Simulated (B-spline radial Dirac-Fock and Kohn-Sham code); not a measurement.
The computed values come from a B-spline atomic structure program: Dirac-Fock orbitals of the configuration average with a finite nucleus.

Q: This computed X-ray form factor belongs to an atom or ion in its tabulated ground configuration. Which?

| sin θ/λ (Å⁻¹) | f₀ |
| --- | --- |
| 0.15 | 26.146 |
| 0.25 | 24.728 |
| 0.4 | 21.737 |
| 0.9 | 11.524 |
| 1.6 | 6.233 |
| 1.8 | 5.674 |
| 2.5 | 4.156 |
| 3 | 3.224 |
| 6 | 1.186 |

A: Rb¹⁰⁺, with 27 electrons in [Ar] 3d9. f₀ tends to the number of electrons as s goes to zero, which the first rows give only roughly, and the rate of fall reflects the nuclear charge, 37.

Q: This computed X-ray form factor belongs to an atom or ion in its tabulated ground configuration. Which?

```tsv
sin θ/λ (Å⁻¹)	f₀
0.15	22.920
0.2	22.859
0.25	22.780
0.3	22.684
0.35	22.571
0.5	22.137
0.8	20.881
1.6	16.024
3	8.641
```

A: Pt⁵⁵⁺, with 23 electrons in [Ar] 3d5. f₀ tends to the number of electrons as s goes to zero, which the first rows give only roughly, and the rate of fall reflects the nuclear charge, 78.

Q: This computed X-ray form factor belongs to an atom or ion in its tabulated ground configuration. Which?

```
sin θ/λ (Å⁻¹)      f₀
         0.05  32.979
         0.15  32.815
          0.2  32.672
         0.45  31.404
          0.6  30.264
          0.7  29.384
          0.8  28.431
          1.1  25.334
          3.5   8.928
```

A: Rn⁵³⁺, with 33 electrons in [Ar] 3d10 4s2 4p3. f₀ tends to the number of electrons as s goes to zero, which the first rows give only roughly, and the rate of fall reflects the nuclear charge, 86.

Q: This computed X-ray form factor belongs to an atom or ion in its tabulated ground configuration. Which?

| sin θ/λ (Å⁻¹) | f₀ |
| --- | --- |
| 0.21 | 37.950 |
| 0.39 | 33.707 |
| 0.58 | 28.406 |
| 0.71 | 25.046 |
| 0.87 | 21.614 |
| 1.31 | 15.709 |
| 1.6 | 13.106 |
| 4.39 | 4.060 |
| 5.38 | 3.114 |

A: Pr¹⁹⁺, with 40 electrons in [Kr] 4d4. f₀ tends to the number of electrons as s goes to zero, which the first rows give only roughly, and the rate of fall reflects the nuclear charge, 59.

Q: This computed X-ray form factor belongs to an atom or ion in its tabulated ground configuration. Which?

| sin θ/λ (Å⁻¹) | f₀ |
| --- | --- |
| 0.1 | 32.950 |
| 0.2 | 32.801 |
| 0.25 | 32.690 |
| 0.5 | 31.791 |
| 0.6 | 31.286 |
| 0.8 | 30.068 |
| 1.1 | 27.858 |
| 2.5 | 17.221 |
| 3 | 14.456 |

A: Lr⁷⁰⁺, with 33 electrons in [Ar] 3d10 4s2 4p3. f₀ tends to the number of electrons as s goes to zero, which the first rows give only roughly, and the rate of fall reflects the nuclear charge, 103.
